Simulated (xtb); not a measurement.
xtb input (GFN-FF):

```bash
xtb mol.xyz --gfnff --opt tight --chrg 0 --uhf 1
```
mol.xyz:
```
4

Ti    -0.00000000     0.00000000    -0.00000000
F     -1.51471230    -0.93382908     0.02815765
F      0.01926686     1.64401253    -0.68120082
F      1.49544544    -0.71018345     0.65304317
```

Output:

```
-----------------------------------------------------------
     |                   =====================                   |
     |                           x T B                           |
     |                   =====================                   |
     |                         S. Grimme                         |
     |          Mulliken Center for Theoretical Chemistry        |
     |                    University of Bonn                     |
      -----------------------------------------------------------

   xtb is free software: you can redistribute it and/or modify it under
   the terms of the GNU Lesser General Public License as published by
   the Free Software Foundation, either version 3 of the License, or
   (at your option) any later version.

   xtb is distributed in the hope that it will be useful,
   but WITHOUT ANY WARRANTY; without even the implied warranty of
   MERCHANTABILITY or FITNESS FOR A PARTICULAR PURPOSE.  See the
   GNU Lesser General Public License for more details.

   Cite this work as:
   * C. Bannwarth, E. Caldeweyher, S. Ehlert, A. Hansen, P. Pracht,
     J. Seibert, S. Spicher, S. Grimme, WIREs Comput. Mol. Sci., 2020, 11,
     e01493. DOI: 10.1002/wcms.1493

   for GFN2-xTB:
   * C. Bannwarth, S. Ehlert and S. Grimme., J. Chem. Theory Comput., 2019,
     15, 1652-1671. DOI: 10.1021/acs.jctc.8b01176
   for GFN1-xTB:
   * S. Grimme, C. Bannwarth, P. Shushkov, J. Chem. Theory Comput., 2017,
     13, 1989-2009. DOI: 10.1021/acs.jctc.7b00118
   for GFN0-xTB:
   * P. Pracht, E. Caldeweyher, S. Ehlert, S. Grimme, ChemRxiv, 2019, preprint.
     DOI: 10.26434/chemrxiv.8326202.v1
   for GFN-FF:
   * S. Spicher and S. Grimme, Angew. Chem. Int. Ed., 2020, 59, 15665-15673.
     DOI: 10.1002/anie.202004239

   for ALPB and GBSA implicit solvation:
   * S. Ehlert, M. Stahn, S. Spicher, S. Grimme, J. Chem. Theory Comput.,
     2021, 17, 4250-4261. DOI: 10.1021/acs.jctc.1c00471

   for ddCOSMO and CPCM-X implicit solvation:
   * M. Stahn, S. Ehlert, S. Grimme, J. Phys. Chem. A,
     2023, XX, XXXX-XXXX. DOI: 10.1021/acs.jpca.3c04382

   for DFT-D4:
   * E. Caldeweyher, C. Bannwarth and S. Grimme, J. Chem. Phys., 2017,
     147, 034112. DOI: 10.1063/1.4993215
   * E. Caldeweyher, S. Ehlert, A. Hansen, H. Neugebauer, S. Spicher,
     C. Bannwarth and S. Grimme, J. Chem. Phys., 2019, 150, 154122.
     DOI: 10.1063/1.5090222
   * E. Caldeweyher, J.-M. Mewes, S. Ehlert and S. Grimme, Phys. Chem. Chem. Phys.
     2020, 22, 8499-8512. DOI: 10.1039/D0CP00502A

   for sTDA-xTB:
   * S. Grimme and C. Bannwarth, J. Chem. Phys., 2016, 145, 054103.
     DOI: 10.1063/1.4959605

   in the mass-spec context:
   * V. Asgeirsson, C. Bauer and S. Grimme, Chem. Sci., 2017, 8, 4879.
[...]
   gradient norm :     0.0000000 Eh/α   predicted    -0.3540743E-12 ( -33.36%)
   displ. norm   :     0.0000001 α      lambda       -0.6356804E-10
   maximum displ.:     0.0000000 α      in ANC's #4, #2, #3, ...

   *** GEOMETRY OPTIMIZATION CONVERGED AFTER 6 ITERATIONS ***

------------------------------------------------------------------------
 total energy gain   :        -0.0058009 Eh       -3.6401 kcal/mol
 total RMSD          :         0.1625033 a0        0.0860 Å
 total power (kW/mol):        -2.5383835 (step)-8102.9048 (real)
------------------------------------------------------------------------

 ANCopt (total)                0 d,  0 h,  0 min,  0.002 sec
 optimizer setup                ...        0 min,  0.000 sec ( 11.237%)
 model hessian                  ...        0 min,  0.000 sec ( 12.403%)
 ANC generation                 ...        0 min,  0.000 sec (  9.524%)
 coordinate transformation      ...        0 min,  0.000 sec (  2.093%)
 single point calculation       ...        0 min,  0.000 sec ( 14.416%)
 optimization log               ...        0 min,  0.000 sec ( 11.453%)
 hessian update                 ...        0 min,  0.000 sec (  0.931%)
 rational function              ...        0 min,  0.000 sec ( 14.782%)

================
 final structure:
================
4
 xtb: 6.7.1 (edcfbbe)
Ti           0.00000000065017       -0.00000000025824        0.00000000026284
F           -1.43019874267235       -0.88172597383068        0.02658659095685
F            0.01819186552733        1.55228464911514       -0.64319313608308
F            1.41200687649485       -0.67055867502623        0.61660654486339

 Bond Distances (Angstroems)
 ---------------------------
Ti1-F2=1.6804        Ti1-F3=1.6804        Ti1-F4=1.6804        F2-Ti1=1.6804        F3-Ti1=1.6804        F4-Ti1=1.6804
 Ti F  Rav=1.6804 sigma=0.0000  Rmin=1.6804  Rmax=1.6804     3

 selected bond angles (degree)
 --------------------
F3-Ti1-F2=120.00               F4-Ti1-F2=120.00               F4-Ti1-F3=120.00

 selected dihedral angles (degree)
 ---------------------------------

           -------------------------------------------------
          |                Final Singlepoint                |
           -------------------------------------------------
         :::::::::::::::::::::::::::::::::::::::::::::::::::::
         ::                     SUMMARY                     ::
         :::::::::::::::::::::::::::::::::::::::::::::::::::::
         :: total energy              -0.651595679322 Eh    ::
         :: gradient norm              0.000000000273 Eh/a0 ::
         ::.................................................::
         :: bond energy               -0.535232121894 Eh    ::
         :: angle energy               0.000000000000 Eh    ::
         :: torsion energy             0.000000000000 Eh    ::
         :: repulsion energy           0.001211245801 Eh    ::
         :: electrostat energy        -0.116735970031 Eh    ::
         :: dispersion energy         -0.000838833198 Eh    ::
         :: HB energy                  0.000000000000 Eh    ::
         :: XB energy                  0.000000000000 Eh    ::
         :: bonded atm energy          0.000000000000 Eh    ::
         :: external energy            0.000000000000 Eh    ::
         :: add. restraining           0.000000000000 Eh    ::
         :: total charge               0.000000000000 e     ::
         :::::::::::::::::::::::::::::::::::::::::::::::::::::

           -------------------------------------------------
          |                Property Printout                |
           -------------------------------------------------

molecular dipole:
                 x           y           z       tot (Debye)
 q only:        0.000       0.000       0.000       0.000
           -------------------------------------------------
          |                Geometry Summary                 |
           -------------------------------------------------

      molecular mass/u    :      104.8619544
   center of mass at/Å    :        0.0000000      -0.0000000       0.0000000
  moments of inertia/u·Å² :        0.8046631E+02   0.8046631E+02   0.1609326E+03
rotational constants/cm⁻¹ :        0.2094993E+00   0.2094993E+00   0.1047496E+00

 * 3 selected distances

     #   Z          #   Z                                           value/Å
     1  22 Ti       2   9 F                                       1.6803620
     1  22 Ti       3   9 F                                       1.6803620 (max)
     1  22 Ti       4   9 F                                       1.6803620 (min)

 * 1 distinct bonds (by element types)

   Z      Z             #   av. dist./Å        max./Å        min./Å
   9 F   22 Ti          3     1.6803620     1.6803620     1.6803620

optimized geometry written to: xtbopt.xyz

           -------------------------------------------------
          | TOTAL ENERGY               -0.651595679322 Eh   |
          | GRADIENT NORM               0.000000000273 Eh/α |
           -------------------------------------------------
########################################################################
[WARNING] Runtime exception occurred
-1- gfnff_setup: Could not read topology file.
########################################################################

------------------------------------------------------------------------
------------------------------------------------------------------------
 total:
 SCF:
Note: The following floating-point exceptions are signalling: IEEE_UNDERFLOW_FLAG IEEE_DENORMAL
normal termination of xtb
 ANC optimizer:
```
